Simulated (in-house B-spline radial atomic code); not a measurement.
# Response and correlation of Np¹¹⁺

Closed shell [Xe] 4f14 5d10 6s2 (6p1/2)2. Computed with an all-electron radial atomic-structure program (B-spline basis): Dirac-Hartree-Fock, relativistic RPA (time-dependent Dirac-Hartree-Fock) for the response and second-order many-body perturbation theory for correlation, no-pair Dirac-Coulomb Hamiltonian, finite nucleus.

The shells are closed in jj coupling only; the real ground state mixes other jj configurations.

Command:
```bash
python run_mb.py task.json out
```
Settings (nuclear radius in fm, box in bohr, cutoff in hartree; a minus after a letter marks j = l - 1/2):
```
basis_form          2
Z                   93
core_configuration  [Xe] 4f14 5d10 6s2 6p-2
rms_radius          5.74355
mass_number         237
speed_of_light      137.036
box_radius          6.164
lmax                7
intervals           59
virtual_cutoff      216225.0
```

Time taken, with all properties: 32 s on 1 thread of Arm Neoverse N1 (shared host).

```tsv
multipole (bohr³, bohr⁵, bohr⁷)	uncoupled	coupled RPA
dipole	2.2332	?
quadrupole	4.2128	5.7159
octupole	6.8721	8.1985
```

Question: What is the coupled dipole polarisability?

Answer: 1.867 atomic units, -16 % against the uncoupled value.

Question: Which subshells carry the dipole polarisability?

Answer: 6s1/2 40.8 %, 6p1/2 39.6 %, 5d5/2 13.0 %.

Question: What does the dipole shielding factor come to?

Answer: The dipole shielding factor is 0.881, against the exact N/Z = 82/93 = 0.882 of the non-relativistic theorem.

Dipole polarisability at imaginary frequency:

| u (Eh) | α(iu) (bohr³) |
| --- | --- |
| 0 | 1.867 |
| 0.831 | 1.618 |
| 2.08 | 1.052 |
| 4.16 | 0.5701 |
| 6.24 | 0.3549 |
| 8.31 | 0.2422 |
| 12.5 | 0.1348 |
| 16.6 | 0.08865 |
| 20.8 | 0.06343 |
| 29.1 | 0.03837 |
| 41.6 | 0.02213 |
| 62.4 | 0.01148 |
| 83.1 | 0.007053 |
| 125 | 0.003414 |
| 208 | 0.001325 |
| 416 | 0.0003484 |

Question: What dispersion coefficients follow for two such ions (the dispersion part alone)?

Answer: C6 = (3/π)∫α(iu)²du = 6.672 hartree·bohr⁶ and C8 = 68.14 hartree·bohr⁸.

Second-order correlation energy by the highest angular momentum of the excited pair (hartree): s -0.03892, p -0.3208, d -0.8336, f -1.89, g -1.636, h -0.589, i -0.2717, k -0.1369.

Question: What is the second-order correlation energy at the partial-wave limit?

Answer: The listed waves sum to -5.7169 hartree; extrapolating the increments as (l + 1/2)⁻⁴ gives -5.9967 hartree, -1.99 eV per electron.
